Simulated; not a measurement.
`N[CH2][Al]([OH])[OH]` + `CC(C)S` → `C[CH](C)[Al]([OH])[OH]` + `NCS`  (formal exchange of groups at the Al–C bond)

Gas-phase electronic energies from the program, PBE0-D4/def2-TZVP geometries. CCSD(T)/CBS adds triple-zeta CCSD(T) − MP2 to the extrapolated MP2 energy (def2 sets, frozen cores). Functionals use def2-TZVPP. Each species was taken in one conformer, which may not be the lowest.

`N[CH2][Al]([OH])[OH]`:

Z-matrix (Å, degrees):
```
C
Al 1 1.965
N 1 1.467 2 109.7
H 1 1.101 2 113.1 3 -129.6
H 1 1.098 2 105.5 3 116.1
O 2 1.695 1 119.5 3 -9.0
O 2 1.693 1 124.3 3 171.1
H 3 1.012 1 111.0 2 -67.4
H 3 1.013 1 111.4 2 174.1
H 6 0.958 2 117.8 1 -7.5
H 7 0.954 2 123.9 1 -2.8
```

`CC(C)S`:

Cartesian coordinates in Å:
```
C -0.023 -1.302 -0.271
C 0.382 0.003 0.389
C 0.237 1.191 -0.544
S -0.492 0.266 1.966
H 0.110 -2.147 0.406
H -1.074 -1.271 -0.571
H 0.576 -1.477 -1.170
H 1.426 -0.070 0.714
H 0.838 1.044 -1.446
H -0.805 1.310 -0.854
H 0.553 2.116 -0.061
H -1.728 0.337 1.441
```

`C[CH](C)[Al]([OH])[OH]`:

```xyz
15

C    -0.524   -1.344   -1.012
C     0.237   -0.073   -0.632
C    -0.400    1.170   -1.254
Al    0.507    0.100    1.296
O     0.549   -1.309    2.243
O     0.716    1.652    1.953
H    -0.063   -2.242   -0.595
H    -0.570   -1.464   -2.101
H    -1.557   -1.314   -0.651
H     1.254   -0.163   -1.045
H    -1.427    1.311   -0.904
H    -0.444    1.085   -2.346
H     0.150    2.082   -1.011
H     0.694   -1.344    3.186
H     0.876    1.852    2.873
```

`NCS`:

```xyz
8

N     0.462    0.851   -0.598
C     0.311   -0.292    0.272
S    -1.062   -0.105    1.438
H     1.282    0.743   -1.184
H    -0.342    0.954   -1.205
H     1.200   -0.372    0.901
H     0.180   -1.257   -0.232
H    -2.031   -0.522    0.608
```

| level | ΔE (kJ/mol) |
| --- | --- |
| ωB97X-V | 8.4 |
| r2SCAN | 8.6 |
| HF/def2-TZVPP | 7.4 |
| CCSD(T)/def2-TZVPP | 9.4 |

(1) What does CCSD(T)/CBS give? (Estimate.)

Largest T1 diagnostic among the species: 0.012.

## Answers

(1) The program gave: +9.2 kJ/mol. The listed levels differ from it by -0.8, -0.6, -1.8, 0.2 kJ/mol.

CCSD(T)/CBS has its own doubt, a few kJ/mol and more with outer-core shells, so smaller differences from it don't rank the levels.

Wall times of runs on species here (8 to 15 atoms): PBE0-D4/def2-TZVPP single point (4 runs), 1.8 to 14 s each on 2 to 4 threads, plus one NVIDIA H100 GPU for one of the runs; wB97X-V/def2-TZVPP single point (4 runs), 4.1 to 14 s each on 2 to 4 threads, plus one NVIDIA H100 GPU for one of the runs; CCSD(T)/def2-TZVPP single point (4 runs), 24 s to 2.5 min each on 2 to 4 threads, plus one NVIDIA H100 GPU for one of the runs; PBE0-D4/def2-TZVP vibrational analysis (2 runs), 53 to 93 s each on 2 to 4 threads. They ran on various AMD EPYC and Arm Neoverse processors (where recorded). Some hosts and some GPUs were shared, so the times are rough. The program was a development build.
